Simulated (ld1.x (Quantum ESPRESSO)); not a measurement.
**Pseudopotential generation for Ir: PAW, BLYP, scalar-relativistic.**

Input for ld1.x (Quantum ESPRESSO) 7.5:

```
&input
   title='Ir', zed=77., rel=1, dft='BLYP', iswitch=3,
   config='[Xe] 4f14 5d7 6s0 6p0',
   nld=3, rlderiv=2.95, eminld=-4.0, emaxld=5.0, deld=0.02
 /
 &inputp
   pseudotype=3, lpaw=.true., tm=.true., lloc=-2, rcloc=1.75,
   nlcc=.true., new_core_ps=.true., rcore=0.70,
   which_augfun='GAUSS', rmatch_augfun=0.70,
   file_pseudopw='Ir.UPF', file_wfcaegen='ae.wfc', file_wfcncgen='nc.wfc', file_beta='beta', file_chi='chi', file_wfcusgen='us.wfc'
 /
6
6S  1  0   0.00   0.00  0.75  0.95  0.0
6S  1  0   0.00  -0.90  0.75  0.95  0.0
6P  2  1   0.00   0.00  2.20  2.70  0.0
6P  2  1   0.00  -0.15  2.20  2.70  0.0
5D  3  2   7.00   0.00  1.20  1.50  0.0
5D  3  2   0.00  -0.75  1.20  1.50  0.0
 &test
   configts(1)='5d7 6s0 6p0'
 /
```

Command:

```bash
ld1.x < Ir.in > Ir.out
```

Resulting log (shortened: banner, matrices, multipoles, cross overlaps and the repeated all-electron block are left out):

```
[... start of the log left out ...]
     s(5D/5D) =  1.000000  <r> =   1.6304  <r2> =    3.1195  r(max) =   1.2920
     s(6S/6S) =  1.000000  <r> =   2.5673  <r2> =    7.3915  r(max) =   2.2675
     s(6P/6P) =  1.000000  <r> =   3.2454  <r2> =   11.8205  r(max) =   2.8397

     ------------------------ End of All-electron run ------------------------

     --------------------- Generating PAW atomic setup --------------------

      Generating local potential from pseudized AE potential:
      Matching radius rcloc =   1.7500
      Enforcing V''(0)=0 (lloc=-2)

      Local pseudo, rcloc= 1.744 Estimated cut-off energy=    10.53 Ry

      Computing core charge for nlcc:

       r > 0.70 : true rho core
      Core charge pseudized with two Bessel functions
      Integrated core pseudo-charge :  41.78
      Wfc-us  6S rcutus= 0.957  Estimated cut-off energy=    62.14 Ry
      Wfc-us  6S rcutus= 0.957  Estimated cut-off energy=    63.47 Ry
      Wfc-us  6P rcutus= 2.668  Estimated cut-off energy=    10.32 Ry
      Wfc-us  6P rcutus= 2.668  Estimated cut-off energy=    11.69 Ry
      Wfc-us  5D rcutus= 1.501  Estimated cut-off energy=    50.16 Ry
      Wfc-us  5D rcutus= 1.501  Estimated cut-off energy=    52.68 Ry

     Required augmentation: GAUSS   radius:    0.700000
     Message from routine us2paw:
     GAUSS augmentation functions are ususally harder than BESSEL; use BESSEL instead unless you have discontinuity in local potential

 %%%%%%%%%%%%%%%%%%%%%%%%%%%%%%%%%%%%%%%%%%%%%%%%%%%%%%%%%%%%%%%%%%%%%%%%%%%%%%
     Error in routine new_paw_hamiltonian (1):
     negative rho
 %%%%%%%%%%%%%%%%%%%%%%%%%%%%%%%%%%%%%%%%%%%%%%%%%%%%%%%%%%%%%%%%%%%%%%%%%%%%%%

     stopping ...
```

The run stopped because the spherical valence density built from the smooth waves and the augmentation charge turned negative at some radius.

The run took about 0.18 s on one core of a shared server CPU.
